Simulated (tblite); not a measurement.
`N#Cc1ccc(-n2cccc2)c2nsnc12`. Computed geometry: GFN2-xTB, gas phase.

```
atom  x, y, z in Å
N1     5.2520   -0.9407   -0.8775
C2     4.1362   -0.7474   -0.6981
C3     2.7582   -0.5387   -0.4897
C4     1.8274   -1.5167   -0.7813
C5     0.4601   -1.3231   -0.5752
C6    -0.0628   -0.1464   -0.0650
N7    -1.4177    0.0134    0.1535
C8    -2.3305   -1.0030    0.3013
C9    -3.5634   -0.4588    0.4842
C10   -3.4110    0.9496    0.4371
C11   -2.0896    1.2070    0.2425
C12    0.8642    0.8884    0.2313
N13    0.6152    2.1019    0.7262
S14    2.0002    2.8933    0.9060
N15    2.9917    1.7529    0.3712
C16    2.2753    0.6865    0.0241
H17    2.1665   -2.4595   -1.1845
H18   -0.2091   -2.1249   -0.8427
H19   -2.0342   -2.0321    0.3081
H20   -4.4777   -0.9962    0.6378
H21   -4.1921    1.6763    0.5362
H22   -1.5694    2.1377    0.1538
```

Q: Give the dihedral angles C12–C6–N7–C11, C6–C12–C16–N15, C5–C6–C12–N13, C8–N7–C11–H22.

A: C12–C6–N7–C11 22° (synperiplanar); C6–C12–C16–N15 -179° (antiperiplanar); C5–C6–C12–N13 180° (antiperiplanar); C8–N7–C11–H22 180° (antiperiplanar). Dihedral signs follow IUPAC: positive where, seen along the central bond, the front bond turns clockwise onto the rear one.

Q: Work out the bond lengths C4–H17, N7–C11, C8–H19, C10–C11, C12–C16 in Å.

A: For C4–H17 the difference vector is (0.3391, -0.9428, -0.4032) Å, of length 1.0800 Å. C4–H17 1.080; N7–C11 1.373; C8–H19 1.071; C10–C11 1.360; C12–C16 1.440 Å.

Q: How far apart are these pairs, which share no bond: C3···C10, C3···N15, C3···H18, C6···C11?

A: C3···C10 6.414 Å (6 bonds apart); C3···N15 2.459 Å (2 bonds apart); C3···H18 3.383 Å (3 bonds apart); C6···C11 2.456 Å (2 bonds apart).

Q: Where is the centre of mass (commonest isotopes), and what is the radius of gyration?

A: Mass 226.031 u; centre at (0.744, 0.467, 0.102) Å; Rg = √(Σ m r²/M) = 2.951 Å. As Ia + Ib + Ic = 2 Σ m r², the three principal moments sum to 3935.8 u·Å².

Q: How far are the heavy atoms from their best plane (unweighted least squares)?

A: 0.163 Å rms; N1 0.02, C2 0.02, C3 0.03, C4 0.09, C5 0.09, C6 0.03, N7 0.01, C8 0.36, C9 0.24, C10 0.24, C11 0.37, C12 0.01, N13 0.07, S14 0.13, N15 0.08, C16 0.02 Å (magnitudes).

Q: What is the repulsion energy of the bare nuclei, Σ ZA·ZB/RAB?

A: 1085.87 Eh over 231 pairs, with full nuclear charges and distances in bohr; the largest single term is 36.97 Eh (S14 with N15).

Q: What are the angles N7–C6–C12, C8–N7–C11, C6–N7–C8, C10–C9–H20, C9–C10–C11, N7–C11–H22, C6–C12–C16, C12–N13–S14?

A: From the scalar product of the two bond vectors; for N7–C6–C12 it is -1.0259 Å² over 1.3817 × 1.4205 Å², cos θ = -0.5227. N7–C6–C12 121.5°; C8–N7–C11 108.1°; C6–N7–C8 125.7°; C10–C9–H20 126.5°; C9–C10–C11 107.3°; N7–C11–H22 120.9°; C6–C12–C16 120.5°; C12–N13–S14 109.2°.

Its GFN2-xTB frequencies are all real (lowest 48 cm⁻¹). The numbers are those of one conformer. 2 starts were optimised and ended at 0.00 and 0.16 kcal/mol (GFN2-xTB); the lowest of these is shown.

Hardware: Arm Neoverse V2, one thread, shared host with 96 logical CPUs at a one-minute load of 75. Cost: 0.42 s wall. These figures are those of the optimisation.
